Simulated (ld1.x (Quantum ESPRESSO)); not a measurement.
# germanium TM: all-electron and pseudo phase curves

Ge, norm-conserving Troullier–Martins (Kleinman–Bylander form), made with ld1.x (Quantum ESPRESSO) 7.5 (PBE, scalar-relativistic). Core [Ne] 3s2, reference 3p6 3d10 4s2 4p2. Waves: 4s (bound): rc 1.55 bohr; 3p (bound): rc 0.80 bohr; 3d (bound): rc 1.15 bohr. Local part: the d channel. Core correction: a·sin(br)/r model core, default radius (core density twice the valence density).

Occupied shells without a wave of their own: 4p. They enter only through the test configuration that unscreens the potential, and ld1.x also counts them in the model core charge.

The phase is arctan(r·u′/u) with u = r·R(r), unwrapped; energies in Ry, scanned from -10 to 5 Ry. A pole is an energy at which the radial function vanishes at the test radius. The pseudo phase is shifted by a multiple of π to meet the all-electron one at the reference energy, and phase errors are pseudo minus all-electron; the curves can meet again beyond the range given. Levels narrower than the energy grid can be missing from the lists of poles.

Task: For each channel, where are the poles, and over which energies does the pseudopotential scatter like the atom?

Result:

```tsv
channel	radius (bohr)	reference energy (Ry)	poles, all-electron	poles, pseudo	unbroken range about the reference energy with phases within 0.05 rad	phase error 1 Ry above the reference energy (rad)
s	1.70	-0.86	4.92	3.41	below 2.4	-0.013
p	1.70	-8.50	-8.41	-8.41	below -0.7	+0.001
d	1.70	-2.15	-1.87	-1.87	below 1.6	+0.005
```

Note: ghost state, extra bound levels that the all-electron valence spectrum of the same l lacks: s at -409.2 eV. A true bound ghost makes a file unfit for plane-wave use. The potential misses its own reference levels by up to 0.3 eV. ld1.x takes every shell without a wave as core, so the model core holds the 4p electrons as well and exchange and correlation see them twice. This cancels in the reference configuration, but the file is broken for other ones, and its errors say nothing about a proper core correction.

Phases in the s channel:

```json
{"E (Ry)": "-10.00", "all-electron": "1.367", "pseudo": "1.358"}
{"E (Ry)": "-9.52", "all-electron": "1.359", "pseudo": "1.351"}
{"E (Ry)": "-9.04", "all-electron": "1.351", "pseudo": "1.343"}
{"E (Ry)": "-8.56", "all-electron": "1.342", "pseudo": "1.335"}
{"E (Ry)": "-8.08", "all-electron": "1.332", "pseudo": "1.326"}
{"E (Ry)": "-7.60", "all-electron": "1.322", "pseudo": "1.315"}
{"E (Ry)": "-7.12", "all-electron": "1.310", "pseudo": "1.304"}
{"E (Ry)": "-6.64", "all-electron": "1.297", "pseudo": "1.290"}
{"E (Ry)": "-6.16", "all-electron": "1.281", "pseudo": "1.275"}
{"E (Ry)": "-5.68", "all-electron": "1.263", "pseudo": "1.256"}
{"E (Ry)": "-5.20", "all-electron": "1.242", "pseudo": "1.235"}
{"E (Ry)": "-4.72", "all-electron": "1.216", "pseudo": "1.209"}
{"E (Ry)": "-4.24", "all-electron": "1.185", "pseudo": "1.177"}
{"E (Ry)": "-3.76", "all-electron": "1.144", "pseudo": "1.137"}
{"E (Ry)": "-3.28", "all-electron": "1.092", "pseudo": "1.085"}
{"E (Ry)": "-2.80", "all-electron": "1.021", "pseudo": "1.014"}
{"E (Ry)": "-2.32", "all-electron": "0.919", "pseudo": "0.913"}
{"E (Ry)": "-1.84", "all-electron": "0.765", "pseudo": "0.760"}
{"E (Ry)": "-1.36", "all-electron": "0.521", "pseudo": "0.519"}
{"E (Ry)": "-0.88", "all-electron": "0.142", "pseudo": "0.142"}
{"E (Ry)": "-0.40", "all-electron": "-0.332", "pseudo": "-0.336"}
{"E (Ry)": "0.08", "all-electron": "-0.736", "pseudo": "-0.748"}
{"E (Ry)": "0.56", "all-electron": "-1.001", "pseudo": "-1.022"}
{"E (Ry)": "1.04", "all-electron": "-1.168", "pseudo": "-1.195"}
{"E (Ry)": "1.52", "all-electron": "-1.278", "pseudo": "-1.312"}
{"E (Ry)": "2.00", "all-electron": "-1.355", "pseudo": "-1.396"}
{"E (Ry)": "2.48", "all-electron": "-1.412", "pseudo": "-1.463"}
{"E (Ry)": "2.96", "all-electron": "-1.456", "pseudo": "-1.520"}
{"E (Ry)": "3.44", "all-electron": "-1.492", "pseudo": "-1.574"}
{"E (Ry)": "3.92", "all-electron": "-1.521", "pseudo": "-1.634"}
{"E (Ry)": "4.40", "all-electron": "-1.547", "pseudo": "-1.712"}
{"E (Ry)": "4.88", "all-electron": "-1.569", "pseudo": "-1.847"}
```

Run time: the run behind this needed 4.7 s of wall time on one thread (processor not recorded).
